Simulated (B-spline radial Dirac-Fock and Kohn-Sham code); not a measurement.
## X-ray lines that fill the 3p3/2 vacancy in Fm⁺

System: fermium as Fm⁺, configuration 1s2 2s2 2p6 3s2 3p6 3d10 4s2 4p6 4d10 4f14 5s2 5p6 5d10 5f12 6s2 6p6 7s1.

These are calculated numbers from a radial finite-basis atomic code; the model is one-electron (LDA, Dirac) transition rates at Dirac-Fock energies.

```
 line  multipole  energy (eV)  rate (s⁻¹)  share (%)
M3-M4         E1        660.6    2.90e+11     0.0827
M3-M5         E1        920.9    7.65e+12       2.18
M3-N1         E1       3456.5    5.62e+13       16.0
M3-N2         E2       3655.9    2.11e+11     0.0600
M3-N3         E2       4030.9    1.81e+11     0.0515
M3-N4         E1       4343.7    2.55e+13       7.27
M3-N5         E1       4410.3    1.87e+14       53.2
M3-N6         E2            –    5.54e+11      0.158
M3-N7         E2            –    3.30e+12      0.941
M3-O1         E1       4958.0    1.50e+13       4.28
M3-O4         E1       5260.9    6.09e+12       1.73
M3-O5         E1       5275.2    4.57e+13       13.0
M3-P1         E1            –    2.99e+12      0.852
M3-O7         E2       5412.1    2.50e+11     0.0712
M3-Q1         E1       5414.8    2.03e+11     0.0577
```

The listed lines hold 100.0 % of the radiative rate. A dash stands for an energy that rests on an unreliable hole state. The radiative width is 0.231 eV in the length form and 0.230 eV in the velocity form; the two differ because the transition energies are not eigenvalue differences of the potential that gave the orbitals.
